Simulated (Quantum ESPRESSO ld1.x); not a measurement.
Np11+, 82 electrons, occupied as [Hg] 6p2.

Calculated with ld1.x of Quantum ESPRESSO 7.5: Dirac Kohn-Sham, LDA (Slater exchange, Perdew-Zunger correlation), spin-unpolarised, spherical densities, point nucleus; open shells are shared between the two j in proportion to 2j + 1.

Energy parts (eV):
part                    energy
total                  -784653
kinetic                 968853
electron-nucleus      -2018625
Hartree                 277836
exchange-correlation    -12717

Orbitals (lengths in bohr, moments of r in powers of bohr; <r^-3> diverges for s and p1/2; r(max) is where P^2 peaks; r(90%) holds 90 % of the orbital's charge):
1s1/2: occ. 2; eigenvalue (eV) -119024; r(max) 0.0079; <r^2> 0.0002537; r(90%) 0.0249; small-component weight 1.31e-01
2s1/2: occ. 2; eigenvalue (eV) -22462.2; r(max) 0.048; <r^2> 0.003732; r(90%) 0.0880; small-component weight 3.09e-02
2p1/2: occ. 2; eigenvalue (eV) -21672.8; r(max) 0.035; <r^2> 0.002566; r(90%) 0.0762; small-component weight 3.10e-02
2p3/2: occ. 4; eigenvalue (eV) -17634.9; r(max) 0.043; <r^2> 0.003731; r(90%) 0.0899; <r^-3> 36730; small-component weight 2.61e-02
3s1/2: occ. 2; eigenvalue (eV) -5820.19; r(max) 0.135; <r^2> 0.02416; r(90%) 0.214; small-component weight 1.06e-02
3p1/2: occ. 2; eigenvalue (eV) -5461.76; r(max) 0.125; <r^2> 0.02168; r(90%) 0.206; small-component weight 1.06e-02
3p3/2: occ. 4; eigenvalue (eV) -4528.72; r(max) 0.142; <r^2> 0.02780; r(90%) 0.232; <r^-3> 9149; small-component weight 9.12e-03
3d3/2: occ. 4; eigenvalue (eV) -3963.77; r(max) 0.110; <r^2> 0.02082; r(90%) 0.207; <r^-3> 1631; small-component weight 9.02e-03
3d5/2: occ. 6; eigenvalue (eV) -3775.61; r(max) 0.115; <r^2> 0.02244; r(90%) 0.214; <r^-3> 1247; small-component weight 8.66e-03
4s1/2: occ. 2; eigenvalue (eV) -1619.91; r(max) 0.300; <r^2> 0.1117; r(90%) 0.450; small-component weight 3.87e-03
4p1/2: occ. 2; eigenvalue (eV) -1458.18; r(max) 0.295; <r^2> 0.1113; r(90%) 0.453; small-component weight 3.77e-03
4p3/2: occ. 4; eigenvalue (eV) -1212.95; r(max) 0.330; <r^2> 0.1387; r(90%) 0.505; <r^-3> 2431; small-component weight 3.21e-03
4d3/2: occ. 4; eigenvalue (eV) -956.183; r(max) 0.317; <r^2> 0.1375; r(90%) 0.512; <r^-3> 408.0; small-component weight 3.00e-03
4d5/2: occ. 6; eigenvalue (eV) -911.218; r(max) 0.327; <r^2> 0.1461; r(90%) 0.527; <r^-3> 303.4; small-component weight 2.87e-03
4f5/2: occ. 6; eigenvalue (eV) -573.461; r(max) 0.279; <r^2> 0.1385; r(90%) 0.533; <r^-3> 75.54; small-component weight 2.53e-03
4f7/2: occ. 8; eigenvalue (eV) -561.601; r(max) 0.281; <r^2> 0.1427; r(90%) 0.540; <r^-3> 70.60; small-component weight 2.48e-03
5s1/2: occ. 2; eigenvalue (eV) -492.558; r(max) 0.621; <r^2> 0.4704; r(90%) 0.915; small-component weight 1.28e-03
5p1/2: occ. 2; eigenvalue (eV) -428.693; r(max) 0.636; <r^2> 0.5074; r(90%) 0.955; small-component weight 1.19e-03
5p3/2: occ. 4; eigenvalue (eV) -368.058; r(max) 0.706; <r^2> 0.6259; r(90%) 1.06; <r^-3> 602.8; small-component weight 1.00e-03
5d3/2: occ. 4; eigenvalue (eV) -273.454; r(max) 0.758; <r^2> 0.7604; r(90%) 1.18; <r^-3> 86.81; small-component weight 8.25e-04
5d5/2: occ. 6; eigenvalue (eV) -264.013; r(max) 0.777; <r^2> 0.8046; r(90%) 1.22; <r^-3> 64.17; small-component weight 7.86e-04
5f5/2: occ. 0; eigenvalue (eV) -158.776; r(max) 0.926; <r^2> 1.269; r(90%) 1.56; <r^-3> 10.60; small-component weight 5.01e-04
5f7/2: occ. 0; eigenvalue (eV) -157.157; r(max) 0.934; <r^2> 1.299; r(90%) 1.58; <r^-3> 9.908; small-component weight 4.90e-04
6s1/2: occ. 2; eigenvalue (eV) -196.990; r(max) 1.25; <r^2> 1.832; r(90%) 1.79; small-component weight 4.16e-04
6p1/2: occ. 0.666667; eigenvalue (eV) -174.203; r(max) 1.32; <r^2> 2.075; r(90%) 1.91; small-component weight 3.74e-04
6p3/2: occ. 1.33333; eigenvalue (eV) -158.187; r(max) 1.45; <r^2> 2.467; r(90%) 2.07; <r^-3> 163.5; small-component weight 3.28e-04
7s1/2: occ. 0; eigenvalue (eV) -105.862; r(max) 2.25; <r^2> 5.457; r(90%) 3.05; small-component weight 1.91e-04

The highest occupied level is 6p3/2 at -158.19 eV. The configuration is held as typed, so some empty levels lie below it. Summed over all electrons, <r^2> = 25.51 bohr^2, which gives a Langevin (diamagnetic) susceptibility term of -20.2 x 10^-6 cm^3/mol.

Time and hardware: the run behind this took 1.6 s on one thread (processor not recorded).
